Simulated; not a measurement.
BGeH₃O₂ (`[OH][GeH]1[BH][O]1`). The species carries charge 0 and has multiplicity 1.

```xyz
7

O     0.932   -0.615   -1.442
Ge    0.686   -0.012    0.208
B    -1.158   -0.371    1.023
O    -1.267    0.649    0.256
H     1.212    0.068   -2.057
H     1.378    1.370    0.278
H    -1.782   -1.090    1.734
```

(1) What are the harmonic wavenumbers in cm⁻¹ at PBE0-D4/def2-TZVP (finite differences of forces, unscaled)? (Best estimate.)

(2) Is this a minimum?

(3) Give the ideal-gas thermochemistry at 298.15 K and 1 bar (rigid rotor, harmonic oscillator; point group C1, symmetry number 1).

(4) Rotational constants (cm⁻¹)?

Results:

(1) Computed: 168, 207, 224, 326, 509, 610, 703, 728, 754, 890, 942, 1517, 2096, 2700, 3884.

(2) Yes, all 15 modes are real.

(3) Zero-point energy 97.2 kJ/mol; H(298) − E = 114.7 kJ/mol; entropy 315.1 J/(mol·K), of which translation 168.4, rotation 105.2, vibration 41.5; G(298) − E = 20.7 kJ/mol.

(4) 0.3699, 0.1326, 0.1164.

Wall times of runs on this molecule (7 atoms): PBE0-D4/def2-TZVP relaxation, 34 s; PBE0-D4/def2-TZVP vibrational analysis, 87 s. They ran on 2 threads of Arm Neoverse V2. The hosts were shared, so the times are rough. The program was a development build.
